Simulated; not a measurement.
Consider the substitution at a C–Si bond: `C[SiH2]C[SiH2]O` + NH₃ → `NC[SiH2]O` + `C[SiH3]`.

Calculated with an electronic-structure code (gas phase, PBE0-D4/def2-TZVP geometries, no zero-point term in ΔE). CCSD(T)/CBS is the MP2 limit (def2-TZVPP, def2-QZVPP) plus CCSD(T) − MP2 in def2-TZVPP, frozen cores. This one scheme is used for every species. DFT in def2-TZVPP. B3LYP here is the variant with VWN-RPA as its local correlation; programs differ in this. Each species was taken in one conformer, which may not be the lowest.

| level | ΔE (kJ/mol) | difference from CCSD(T)/CBS |
| --- | --- | --- |
| PBE-D4 | 92.2 | -7.0 |
| r2SCAN-D4 | 97.3 | -1.9 |
| PBE0-D4 | 95.0 | -4.2 |
| B3LYP-D4 | 91.7 | -7.5 |
| ωB97X-V | 90.2 | -9.0 |
| ωB97M-V | 94.9 | -4.3 |
| B2PLYP | 90.8 | -8.4 |
| PBE | 87.7 | -11.5 |
| r2SCAN | 95.7 | -3.5 |
| PBE0 | 90.6 | -8.6 |
| B3LYP | 84.7 | -14.5 |
| HF/def2-TZVPP | 83.4 | -15.8 |
| MP2/def2-TZVPP | 102.0 | 2.8 |
| SCS-MP2/def2-TZVPP | 94.9 | -4.3 |
| CCSD/def2-TZVPP | 94.1 | -5.1 |
| CCSD(T)/def2-TZVPP | 95.5 | -3.7 |
| HF/def2-QZVPP | 84.1 | -15.1 |
| MP2/def2-QZVPP | 104.4 | 5.2 |
| SCS-MP2/def2-QZVPP | 97.2 | -2.0 |
| HF/CBS(def2) | 84.2 | -15.0 |
| MP2/CBS(def2) | 105.8 | 6.6 |
| CCSD/CBS(def2) | 97.8 | -1.4 |
| CCSD(T)/CBS | 99.2 | 0 |

Largest T1 diagnostic among the species: 0.011.

In def2-TZVPP, CCSD(T) changes the Hartree–Fock value by +12.1 kJ/mol (the triples alone add +1.5 kJ/mol) and MP2 changes it by +18.6 kJ/mol. The D4 term adds +7.0 kJ/mol with B3LYP and +4.4 kJ/mol with PBE0; it sums over pairs of atoms, weighted by their polarisabilities, and B3LYP, whose exchange is more repulsive, gets the larger term.

CCSD(T)/CBS has its own doubt, a few kJ/mol and more with outer-core shells, so smaller differences from it don't rank the levels.

Wall times of runs on species here (4 to 15 atoms): PBE0-D4/def2-TZVPP single point (4 runs), 0.46 to 3.3 s each on 2 to 4 threads, plus one NVIDIA H100 GPU for one of the runs; PBE0-D4/def2-TZVP vibrational analysis (3 runs), 7.5 s to 2.5 min each on 2 to 4 threads. They ran on AMD EPYC 7R13 or Arm Neoverse V2. The hosts and some GPUs were shared, and the program was a development build.
